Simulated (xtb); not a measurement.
The xtb input:
```
$ xtb mol.xyz --gfn 2 --opt vtight --json

# file mol.xyz
4

O     -0.02609084     0.68379801    -0.28070738
O     -0.03234325    -0.75056449    -0.25417748
H      0.79624362     0.85613811     0.20693412
H     -0.84032215    -0.87262763     0.26571648
```

What does this run give for the HOMO-LUMO gap, total energy at the end of the optimisation, dipole moment?


The HOMO-LUMO gap is 7.58 eV and the total energy at the end of the optimisation is -9.054670 Ha. The dipole moment is 0.00 D, since GFN2-xTB relaxes the twisted starting structure to a planar trans one. Real hydrogen peroxide is twisted in the gas phase and has a sizeable dipole, so this is a miss of the method.
